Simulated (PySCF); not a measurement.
From one molecule to another.

First species: C₆H₁₀O₂SSi.
InChI=1S/C6H10O2SSi/c1-7-10(8-2)6-4-3-5-9-6/h3-5,10H,1-2H3

Second species: C₈H₁₄OSi.
Numbering: `[CH:1]#[C:2][Si@:3]1([CH3:4])[CH2:5][C@@H:6]([CH2:7][O:8][CH3:9])[CH2:10]1` (hydrogens: H11 on C1; H12, H13, H14 on C4; H15, H16 on C5; H17 on C6; H18, H19 on C7; H20, H21, H22 on C9; H23, H24 on C10)

Levels: PBE0/pcSseg-1 for dipole moment, HOMO energy, LUMO energy and HOMO–LUMO gap; GFN2-xTB for rotational constant A and rotational constant C. Geometries: GFN2-xTB. Each structure is a single optimised conformer of the isolated species, non-relativistic unless stated. Electronic properties by PySCF.

Dipoles, sizes and rotational constants follow the conformer. The torsions of the flexible species, by atom-mapped SMILES:
- `[CH3:1][O:2][SiH:3]([O:4][CH3:5])[c:6]1[cH:7][cH:8][cH:9][s:10]1`: C1–O2–Si3–O4 47°, O2–Si3–O4–C5 177°, O2–Si3–C6–C7 -5°
- `[CH:1]#[C:2][Si@:3]1([CH3:4])[CH2:5][C@@H:6]([CH2:7][O:8][CH3:9])[CH2:10]1`: C5–C6–C7–O8 55°, C6–C7–O8–C9 180°

**Question.** Which has the higher HOMO energy?

**Answer.** The first: -7.04 eV against -7.34 eV, a difference of 0.30 eV.

**Question.** Which of the two has the higher LUMO energy, and by how much?

**Answer.** The second: 0.22 eV against -0.76 eV, a difference of 0.98 eV.

**Question.** Which has the higher dipole moment?

**Answer.** The first: 1.78 D against 1.58 D, a difference of 0.20 D.

**Question.** Which has the higher rotational constant C?

**Answer.** The second: 0.582 GHz against 0.534 GHz, a difference of 0.048 GHz.

**Question.** Which of the two has the higher rotational constant A, and by how much?

**Answer.** The second: 2.294 GHz against 1.497 GHz, a difference of 0.797 GHz.

**Question.** Which of the two has the higher HOMO–LUMO gap, and by how much?

**Answer.** The second: 7.56 eV against 6.28 eV, a difference of 1.28 eV.

On the first: In atomic units the dipole is 0.70 e·bohr (1 au = 2.5417 D). A dipole of 1.78 D is allowed in C1, and pure rotational transitions are dipole-allowed.

On the second: In atomic units the dipole is 0.62 e·bohr (1 au = 2.5417 D). A dipole of 1.58 D is allowed in Cs, and pure rotational transitions are dipole-allowed.

Timing: of two timed runs behind this (PBE0/pcSseg-1 NMR shielding; inputs of 20 to 24 atoms), the shorter took 62 s of wall time and the longer 1.8 min, on one thread of Arm Neoverse V1 or Intel Xeon at 2.7 GHz. The hosts were shared with other jobs.
